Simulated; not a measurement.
Someone meant to run PBE/STO-3G on HTe, charge +1, singlet, geometry from GFN2-xTB (a state made from the parent by changing its charge) (all electrons, no relativity).

Input for the program:
Input:
```yaml
crystal:
  atoms:
    - {symbol: Te, position_ang: [-0.00000000, -0.00000000, -0.03170929]}
    - {symbol: H, position_ang: [0.00000000, 0.00000000, 1.64888305]}
basis:
  gaussian:
    orbitals: STO-3G
hamiltonian:
  xc: pbe
total_charge: 1
```

Output, abridged:

```
Error: YAML parse error: error: line 2 column 3: crystal: missing field `lattice` (a structure is typed as `lattice` and `atoms`, a molecule's as `atoms` in Å alone, or read from a run's directory, `checkpoint`)
 --> <input>:2:3
  |
1 | crystal:
2 |   atoms:
  |   ^ crystal: missing field `lattice` (a structure is typed as `lattice` and `atoms`, a molecule's as `atoms` in Å alone, or read from a run's directory, `checkpoint`)
3 |     - {symbol: Te, position_ang: [-0.00000000, -0.00000000, -0.0317…
4 |     - {symbol: H, position_ang: [0.00000000, 0.00000000, 1.64888305…
  |
```

### Question
Find the mistake and give the fix.

### Answer
periodic was left out. The program stops before any SCF cycle: `Error: YAML parse error: error: line 2 column 3: crystal: missing field 'lattice' (a structure is typed as 'lattice' and 'atoms', a molecule's as 'atoms' in Å alone, or read from a run's directory, 'checkpoint')`. Mend: periodic: [false, false, false].
```diff
 crystal:
+  periodic: [false, false, false]
   atoms:
```
The mended run converges to -6548.83497 Eh.
